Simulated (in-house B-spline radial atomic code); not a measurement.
## Ra⁴⁺: [Ar] 3d10 4s1 4p6 4d10 4f14 5s2 5p6 5d10 6s2 6p5 (with a hole in an inner shell)

All numbers are computed (Dirac-Hartree-Fock, average of configuration; Fermi nucleus of rms radius 5.7211 fm) with a radial B-spline atomic code at the basis-set limit, not measured.

Z_r = [3n² - l(l+1)]/(2<r>); Z_e = n√(-2ε); the last column is Slater's effective charge. Values are occupation-weighted means over j. An effective charge above Z reflects the relativistic contraction of the inner shells.

```json
{"shell": "1s", "electrons": "2", "ε (eV)": "-104730", "<r> (bohr)": "0.01457", "Z_r": "102.99", "Z_e": "87.74", "Slater": "87.70"}
{"shell": "2s", "electrons": "2", "ε (eV)": "-19468", "<r> (bohr)": "0.06043", "Z_r": "99.28", "Z_e": "75.65", "Slater": "83.85"}
{"shell": "2p", "electrons": "6", "ε (eV)": "-16667", "<r> (bohr)": "0.0557", "Z_r": "89.76", "Z_e": "70.00", "Slater": "83.85"}
{"shell": "3s", "electrons": "2", "ε (eV)": "-4959.5", "<r> (bohr)": "0.1571", "Z_r": "85.93", "Z_e": "57.28", "Slater": "76.75"}
{"shell": "3p", "electrons": "6", "ε (eV)": "-4150.2", "<r> (bohr)": "0.1595", "Z_r": "78.35", "Z_e": "52.40", "Slater": "76.75"}
{"shell": "3d", "electrons": "10", "ε (eV)": "-3286.7", "<r> (bohr)": "0.1463", "Z_r": "71.77", "Z_e": "46.63", "Slater": "66.85"}
{"shell": "4s", "electrons": "1", "ε (eV)": "-1310.5", "<r> (bohr)": "0.3438", "Z_r": "69.82", "Z_e": "39.26", "Slater": "60.60"}
{"shell": "4p", "electrons": "6", "ε (eV)": "-1028.4", "<r> (bohr)": "0.3646", "Z_r": "63.09", "Z_e": "34.78", "Slater": "60.60"}
{"shell": "4d", "electrons": "10", "ε (eV)": "-705.95", "<r> (bohr)": "0.3808", "Z_r": "55.15", "Z_e": "28.81", "Slater": "49.85"}
{"shell": "4f", "electrons": "14", "ε (eV)": "-367.72", "<r> (bohr)": "0.382", "Z_r": "47.12", "Z_e": "20.79", "Slater": "38.45"}
{"shell": "5s", "electrons": "2", "ε (eV)": "-322.01", "<r> (bohr)": "0.7274", "Z_r": "51.55", "Z_e": "24.32", "Slater": "31.20"}
{"shell": "5p", "electrons": "6", "ε (eV)": "-235.24", "<r> (bohr)": "0.8112", "Z_r": "44.99", "Z_e": "20.79", "Slater": "31.20"}
{"shell": "5d", "electrons": "10", "ε (eV)": "-126.88", "<r> (bohr)": "0.9641", "Z_r": "35.78", "Z_e": "15.27", "Slater": "17.85"}
{"shell": "6s", "electrons": "2", "ε (eV)": "-81.544", "<r> (bohr)": "1.611", "Z_r": "33.53", "Z_e": "14.69", "Slater": "11.60"}
{"shell": "6p", "electrons": "5", "ε (eV)": "-57.932", "<r> (bohr)": "1.883", "Z_r": "28.15", "Z_e": "12.38", "Slater": "11.60"}
```

The least bound orbital is 6p3/2 at -55.36 eV, and it is also the most diffuse (<r> = 1.941 bohr). The part-filled 4s shell lies below the filled 6s shell in orbital energy.

Spin-orbit splittings of the orbital energies (j = l + 1/2 above j = l - 1/2 when positive): 2p 3080 eV, 3p 709.4 eV, 3d 146 eV, 4p 184.2 eV, 4d 34.72 eV, 4f 8.637 eV, 5p 41.83 eV, 5d 6.299 eV, 6p 7.722 eV.

For the 1s electron the small component carries 11.5 % of the norm, the zero-frequency Breit interaction raises the level by 437 eV, self-energy by 293 eV, and vacuum polarisation lowers it by 68.55 eV.

The run behind this took 1.4 s of wall time on one thread (processor not recorded).
